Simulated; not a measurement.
Consider the ligand exchange at a Zn–S bond: `[ZnH][S][GaH2]` + `NCF` → `FC[NH][ZnH]` + `[SH][GaH2]`.

Program: an electronic-structure code. Geometries: PBE0-D4/def2-TZVP. ΔE: electronic, gas phase. CCSD(T)/CBS adds triple-zeta CCSD(T) − MP2 to the extrapolated MP2 energy (def2 sets, frozen cores). DFT in def2-TZVPP. B3LYP here is the variant with VWN-RPA as its local correlation; programs differ in this. For Ga outer-core shells are correlated without core-valence functions, which leaves a few kJ/mol of doubt a bond. Scalar relativity is left out up to krypton. Each species was taken in one conformer, which may not be the lowest.

| level | ΔE (kJ/mol) | difference from CCSD(T)/CBS |
| --- | --- | --- |
| PBE0-D4 | 92.9 | 2.6 |
| B3LYP-D4 | 84.5 | -5.8 |
| ωB97X-V | 85.2 | -5.1 |
| ωB97M-V | 87.3 | -3.0 |
| B2PLYP | 83.8 | -6.5 |
| PBE | 85.3 | -5.0 |
| r2SCAN | 89.5 | -0.8 |
| PBE0 | 92.2 | 1.9 |
| B3LYP | 83.1 | -7.2 |
| SCS-MP2/def2-TZVPP | 82.2 | -8.1 |
| CCSD(T)/def2-TZVPP | 83.3 | -7.0 |
| MP2/def2-QZVPP | 87.9 | -2.4 |
| SCS-MP2/def2-QZVPP | 85.7 | -4.6 |
| HF/CBS(def2) | 97.9 | 7.6 |
| MP2/CBS(def2) | 91.2 | 0.9 |
| CCSD/CBS(def2) | 90.7 | 0.4 |
| CCSD(T)/CBS | 90.3 | 0 |

Largest T1 diagnostic among the species: 0.015.

From PBE to PBE0 (25 % exact exchange), in def2-TZVPP and without D4, ΔE moves by +6.8 kJ/mol. In def2-TZVPP, CCSD(T) changes the Hartree–Fock value by −15.5 kJ/mol (the triples alone add −0.4 kJ/mol) and MP2 changes it by −14.6 kJ/mol.

CCSD(T)/CBS has its own doubt, a few kJ/mol and more with outer-core shells, so smaller differences from it don't rank the levels.

Wall times of runs on species here (5 to 8 atoms): PBE0-D4/def2-TZVPP single point (4 runs), 1.1 to 1.5 s each on 2 to 4 threads; B97M-V/def2-TZVPP single point (3 runs), 2.9 to 5.5 s each on 2 to 4 threads; MP2/def2-QZVPP single point (2 runs), 6 to 6.5 s each on 2 threads; PBE0-D4/def2-TZVP vibrational analysis (3 runs), 30 to 37 s each on 2 to 4 threads. They ran on various Arm Neoverse and Intel Xeon processors (where recorded). Some hosts were shared with other jobs. The program was a development build.
